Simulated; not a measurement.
Db, configuration [Rn] 5f14 6d3 7s2 (the NIST ground configuration).

All-electron calculation, scalar-relativistic Kohn-Sham, LDA (Slater exchange, VWN5 correlation), spin-polarised, spherical densities, finite nucleus; open shells are filled with parallel spins first (spin-orbit coupling, left out, can overturn this in heavy ions); Fermi nuclear charge, rms radius 5.96 fm (estimated from 0.836 A^(1/3) + 0.57 fm). Program: a radial shooting solver on a logarithmic mesh with Libxc functionals.

Energy parts (eV):
total: -1072935.44
kinetic: 1349849.42
electron-nucleus: -2797375.82
Hartree: 390509.13
exchange-correlation: -15918.17

Orbitals (lengths in bohr, moments of r in powers of bohr; r(max) is where P^2 peaks):
orbital	occ.	eigenvalue (eV)	<r^2>	r(max)
1s up	1	-161512.8	0.0001758	0.006220
1s down	1	-161512.8	0.0001758	0.006220
2s up	1	-31876.94	0.002578	0.03883
2s down	1	-31876.90	0.002578	0.03883
2p up	3	-24997.67	0.002516	0.03477
2p down	3	-24997.63	0.002516	0.03477
3s up	1	-8378.093	0.01662	0.1112
3s down	1	-8378.077	0.01662	0.1112
3p up	3	-6522.528	0.01902	0.1176
3p down	3	-6522.512	0.01902	0.1176
3d up	5	-5233.426	0.01607	0.09688
3d down	5	-5233.398	0.01607	0.09688
4s up	1	-2296.157	0.07478	0.2464
4s down	1	-2296.122	0.07478	0.2464
4p up	3	-1693.661	0.09137	0.2704
4p down	3	-1693.626	0.09137	0.2704
4d up	5	-1202.712	0.09852	0.2729
4d down	5	-1202.671	0.09852	0.2729
4f up	7	-722.2284	0.09110	0.2314
4f down	7	-722.1918	0.09110	0.2314
5s up	1	-550.7256	0.2967	0.4959
5s down	1	-550.6496	0.2967	0.4959
5p up	3	-353.6584	0.3898	0.5602
5p down	3	-353.5890	0.3897	0.5603
5d up	5	-180.9326	0.5166	0.6209
5d down	5	-180.8519	0.5163	0.6209
5f up	7	-23.4848	0.9760	0.7225
5f down	7	-23.2072	0.9619	0.7220
6s up	1	-84.0922	1.380	1.022
6s down	1	-83.5928	1.371	1.020
6p up	3	-37.3934	2.267	1.251
6p down	3	-36.4304	2.238	1.246
6d up	3	-3.6025	7.575	1.840
6d down	0	-2.2931	8.643	1.829
7s up	1	-6.9998	10.70	2.613
7s down	1	-5.8008	11.60	2.655

The highest occupied level is 6d up at -3.602 eV. For comparison, the ionisation energy in NIST's Atomic Spectra Database is 6.8 eV (theoretical). In exact Kohn-Sham theory the highest level is minus the ionisation energy, but local and semilocal functionals leave it too shallow, through self-interaction and a potential that decays too fast; potentials with the right tail come closer. Spin moment in Bohr magnetons: 3. The electron density at the nucleus is 2.126e+07 e/bohr^3 (large components only). The density falls to 0.001 e/bohr^3 at r = 4.88 bohr. The spin density at the nucleus is 3.84 e/bohr^3 (1s -0.21, 2s -2.01, 3s 0.69, 4s 0.67, 5s 0.47, 6s -51.48, 7s 55.71). Summed over all electrons, <r^2> = 86.24 bohr^2, which gives a Langevin (diamagnetic) susceptibility term of -68.3 x 10^-6 cm^3/mol.

The run behind this needed 0.44 s on one thread (processor not recorded).
